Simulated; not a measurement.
Es35+, 64 electrons, occupied as [Kr] 4d10 4f14 5s2 5p2 (the NIST ground configuration).

Calculated with a radial shooting solver on a logarithmic mesh with Libxc functionals: scalar-relativistic Kohn-Sham, PBE, spin-unpolarised, spherical densities, point nucleus.

Energy parts (Ry):
total: -66502.6046
kinetic: 81489.5237
electron-nucleus: -165852.9875
Hartree: 18851.1112
exchange-correlation: -990.2520

Orbitals (lengths in bohr, moments of r in powers of bohr):
1s: occ. 2; eigenvalue (Ry) -10327.77; <r> 0.01216; <1/r> 142.0
2s: occ. 2; eigenvalue (Ry) -2054.228; <r> 0.05103; <1/r> 33.46
2p: occ. 6; eigenvalue (Ry) -1670.721; <r> 0.04871; <1/r> 26.57
3s: occ. 2; eigenvalue (Ry) -590.1939; <r> 0.1318; <1/r> 12.24
3p: occ. 6; eigenvalue (Ry) -485.5279; <r> 0.1379; <1/r> 10.33
3d: occ. 10; eigenvalue (Ry) -406.0244; <r> 0.1259; <1/r> 9.496
4s: occ. 2; eigenvalue (Ry) -213.3578; <r> 0.2814; <1/r> 5.402
4p: occ. 6; eigenvalue (Ry) -178.9022; <r> 0.3054; <1/r> 4.658
4d: occ. 10; eigenvalue (Ry) -148.3329; <r> 0.3133; <1/r> 4.226
4f: occ. 14; eigenvalue (Ry) -117.5773; <r> 0.2993; <1/r> 3.912
5s: occ. 2; eigenvalue (Ry) -102.6035; <r> 0.5352; <1/r> 2.708
5p: occ. 2; eigenvalue (Ry) -89.79888; <r> 0.5836; <1/r> 2.399
5d: occ. 0; eigenvalue (Ry) -77.41054; <r> 0.6229; <1/r> 2.180
6s: occ. 0; eigenvalue (Ry) -61.05724; <r> 0.8789; <1/r> 1.636

The highest occupied level is 5p at -1221.8 eV. The density falls to 0.001 e/bohr^3 at r = 1.27 bohr.

Run time: the calculation behind this took 0.14 s on one thread (processor not recorded).
